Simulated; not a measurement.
Reactions of `[NH2][AlH][SiH2]S`.

Gas-phase electronic energies from the program, PBE0-D4/def2-TZVP geometries. CCSD(T)/CBS is the MP2 limit (def2-TZVPP, def2-QZVPP) plus CCSD(T) − MP2 in def2-TZVPP, frozen cores. This one scheme is used for every species. DFT in def2-TZVPP. No spin–orbit coupling; open shells (•) take unrestricted orbitals. Each species was taken in one conformer, which may not be the lowest.

```tsv
reaction	PBE0-D4 (kcal/mol)	r2SCAN-D4 (kcal/mol)	CCSD(T)/CBS(def2) (kcal/mol)
`[NH2][AlH][SiH2]S` + CH₃SH → `CS[SiH2][AlH][NH2]` + H₂S	-0.2	-0.2	-0.2
`[NH2][AlH][SiH2]S` + `BO` → `B[O][AlH][NH2]` + `[SiH3]S`	-27.0	-30.7	-31.3
`[NH2][AlH][SiH2]S` + `FCOB[SiH3]` → `FCOB[SiH2]S` + `[NH2][AlH][SiH3]`	-1.2	-1.1	-1.2
`[NH2][AlH][SiH2]S` + H₂ → `[AlH2][SiH2]S` + NH₃	18.8	21.2	20.0
`[NH2][AlH][SiH2]S` + CH₃SH → `CS[SiH2]S` + `[NH2][AlH2]`	-13.1	-14.6	-14.8
`[NH2][AlH][SiH2]S` + `N[SiH3]` → `[SiH3]N[SiH2]S` + `[NH2][AlH2]`	-12.0	-13.9	-15.4
`[NH2][AlH][SiH2]S` → `[NH2][AlH2]` + `[SiH]S`	43.6	43.0	40.1
`[NH2][AlH][SiH2]S` → `[NH2][AlH]`• + `[SiH2]S`•	68.7	65.7	72.9
`[NH2][AlH][SiH2]S` + HCl → `S[SiH2]Cl` + `[NH2][AlH2]`	-19.9	-22.0	-22.1
`[NH2][AlH][SiH2]S` + `CC(C)OB(O)F` → `[NH2][AlH][SiH2]O` + `CC(C)OB(F)S`	13.3	12.3	12.1
```

Largest T1 diagnostic: 0.016, for `[SiH]S`.

Wall-clock times of runs on species here: PBE0-D4/def2-TZVP vibrational analysis (21 runs), 0.15 s to 3 min each. They ran on 2 to 4 threads of various AMD EPYC, Arm Neoverse and Intel Xeon processors (where recorded). Some shared hosts; development build.
